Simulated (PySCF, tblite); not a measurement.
Isomers of C4H7NS2Si, one GFN2-xTB conformer each. Single-point energies are computed at PBE0/pcSseg-1 (PySCF, gas phase, no added dispersion term), electronic only.

Problem. Rank them by PBE0/pcSseg-1 energy, lowest first (kcal/mol).
A. `[N:1]#[C:2][C@@H:3]1[S:4][C@H:5]1[CH2:6][S:7][SiH3:8]` with S4–C5–C6–S7 155°, C5–C6–S7–Si8 176°
B. `[N:1]#[C:2][C@@H:3]1[S:4][C@@H:5]1[CH2:6][S:7][SiH3:8]` with S4–C5–C6–S7 -159°, C5–C6–S7–Si8 137°
C. `[NH2:1][c:2]1[cH:3][cH:4][s:5][c:6]1[S:7][SiH3:8]` with S5–C6–S7–Si8 -77°
D. `[CH2:1]=[N:2][Si@H:3]1[S:4][CH:5]=[C:6]([CH3:7])[S:8]1` with C1–N2–Si3–S4 126°
E. `[CH3:1][Si@@H:2]1[S:3][CH2:4][C@H:5]([C:6]#[N:7])[S:8]1` with C1–Si2–S3–C4 -126°, Si2–S3–C4–C5 38°, S3–C4–C5–C6 61°, C4–C5–S8–Si2 45°
F. `[CH3:1][S:2][S:3]/[CH:4]=[CH:5]\[SiH2:6][C:7]#[N:8]` with C1–S2–S3–C4 85°, S2–S3–C4–C5 -143°, C4–C5–Si6–C7 55°
G. `[SiH3:1][CH2:2][S:3][c:4]1[cH:5][cH:6][s:7][n:8]1` with Si1–C2–S3–C4 180°, C2–S3–C4–C5 180°

Solution. E (0.0), D (11.3), C (26.3), G (45.8), A (48.8), B (49.3), F (51.7).

As drawn, the highest has a C=C bond outside aromatic rings, which the lowest lacks. Neighbours under 2.5 kcal/mol apart (N#C[C@@H]1S[C@H]1CS[SiH3] and N#C[C@@H]1S[C@@H]1CS[SiH3]; N#C[C@@H]1S[C@@H]1CS[SiH3] and CSS/C=C\[SiH2]C#N) can change places with a better method, another conformer or zero-point energy. N#C[C@@H]1S[C@H]1CS[SiH3] and N#C[C@@H]1S[C@@H]1CS[SiH3] are stereoisomers, 0.5 kcal/mol apart in the conformers taken. GFN2-xTB itself gives, in the same order: 9.2, 0.0, 8.3, 25.5, 34.2, 32.8, 60.0. GFN2-xTB puts C=N[Si@H]1SC=C(C)S1 lowest instead; measured from each level's own lowest isomer, the values differ by up to 20.3 kcal/mol ([SiH3]CSc1ccsn1: 25.5 against 45.8).

Problem. Which frontier levels, dipoles and rotational constants go with these structures?

Solution. 
| SMILES | HOMO (eV, PBE0/pcSseg-1) | LUMO (eV) | dipole (D) | A, B, C (MHz) |
| --- | --- | --- | --- | --- |
| C[Si@@H]1SC[C@H](C#N)S1 | -7.35 | -0.90 | 2.75 | 1431, 1181, 1069 |
| C=N[Si@H]1SC=C(C)S1 | -5.91 | -1.52 | 1.61 | 2147, 921.6, 703.4 |
| Nc1ccsc1S[SiH3] | -5.88 | -0.52 | 1.82 | 1893, 948.1, 744.5 |
| [SiH3]CSc1ccsn1 | -6.41 | -0.91 | 1.12 | 3895, 552.4, 488.0 |
| N#C[C@@H]1S[C@H]1CS[SiH3] | -7.29 | -1.22 | 5.31 | 2511, 539.4, 459.2 |
| N#C[C@@H]1S[C@@H]1CS[SiH3] | -7.07 | -1.24 | 2.06 | 2103, 743.9, 615.7 |
| CSS/C=C\[SiH2]C#N | -7.10 | -1.53 | 2.90 | 1880, 821.8, 646.4 |

Problem. What happens when harmonic zero-point energies from GFN2-xTB frequencies are added?

Solution. 
| SMILES | ZPE (kcal/mol) | electronic (kcal/mol) | with ZPE (kcal/mol) |
| --- | --- | --- | --- |
| C[Si@@H]1SC[C@H](C#N)S1 | 63.9 | 0.0 | 0.0 |
| C=N[Si@H]1SC=C(C)S1 | 63.3 | 11.3 | 10.8 |
| Nc1ccsc1S[SiH3] | 60.9 | 26.3 | 23.3 |
| [SiH3]CSc1ccsn1 | 60.1 | 45.8 | 42.0 |
| N#C[C@@H]1S[C@H]1CS[SiH3] | 60.2 | 48.8 | 45.1 |
| N#C[C@@H]1S[C@@H]1CS[SiH3] | 60.4 | 49.3 | 45.8 |
| CSS/C=C\[SiH2]C#N | 59.9 | 51.7 | 47.7 |

The zero-point energies span 4.0 kcal/mol. The order is unchanged.

Wall times with 15 atoms in the input: PBE0/pcSseg-1 NMR shielding in PySCF (7 runs), 29 s to 2.2 min each. They ran on one thread of various Arm Neoverse and Intel Xeon processors. Each time covers all that its run computed. The hosts were shared with other jobs, which can slow a run.
